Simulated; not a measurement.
`C[N]([SiH2]Cl)[GeH2][Cl]` + `[CH3][In]([NH2])[OH]` → `C[O][In]([CH3])[NH2]` + `Cl[SiH2][NH][GeH2][Cl]`  (substitution at a C–N bond)

Calculated with an electronic-structure code (gas phase, PBE0-D4/def2-TZVP geometries, no zero-point term in ΔE). CBS: MP2 limit from def2 TZ/QZ plus the TZ coupled-cluster correction, frozen cores. DFT in def2-TZVPP. def2 core potentials past Kr. For Ge, In outer-core shells are correlated without core-valence functions, which leaves a few kJ/mol of doubt a bond. Scalar relativity is left out up to krypton. Each species was taken in one conformer, which may not be the lowest.

Question: Is it downhill or uphill in electronic energy at CCSD(T)/CBS, and by how much? (Estimate.)

Answer: the program gave: Uphill: ΔE = +0.25 eV.

Question: What do these levels give: PBE-D4, r2SCAN-D4, ωB97X-V, ωB97M-V, B2PLYP, PBE, PBE0, HF/def2-TZVPP, MP2/def2-TZVPP, CCSD/def2-TZVPP, HF/CBS(def2), MP2/CBS(def2)? (Best estimate.)

Answer: The calculation gave: PBE-D4 0.23, r2SCAN-D4 0.20, ωB97X-V 0.21, ωB97M-V 0.22, B2PLYP 0.19, PBE 0.19, PBE0 0.19, HF/def2-TZVPP 0.07, MP2/def2-TZVPP 0.30, CCSD/def2-TZVPP 0.22, HF/CBS(def2) 0.07, MP2/CBS(def2) 0.31 eV.

Largest T1 diagnostic among the species: 0.015.

In def2-TZVPP, CCSD(T) changes the Hartree–Fock value by +0.17 eV (the triples alone add +0.02 eV) and MP2 changes it by +0.23 eV. The D4 term adds +0.07 eV with B3LYP and +0.04 eV with PBE0; it sums over pairs of atoms, weighted by their polarisabilities, and B3LYP, whose exchange is more repulsive, gets the larger term.

B3LYP here is the variant with VWN-RPA as its local correlation; programs differ in this.

Wall times of runs on species here (10 to 13 atoms): PBE-D4/def2-TZVPP single point (4 runs), 1.6 to 5.5 s each on 2 to 4 threads, plus one NVIDIA H100 GPU for 3 of the runs; PBE0-D4/def2-TZVP vibrational analysis (2 runs), 89 s to 2.6 min each on 2 to 4 threads, plus one NVIDIA H100 GPU for one of the runs. They ran on AMD EPYC 7R13 or Arm Neoverse V2. The hosts and some GPUs were shared, so the times are rough. The program was a development build.
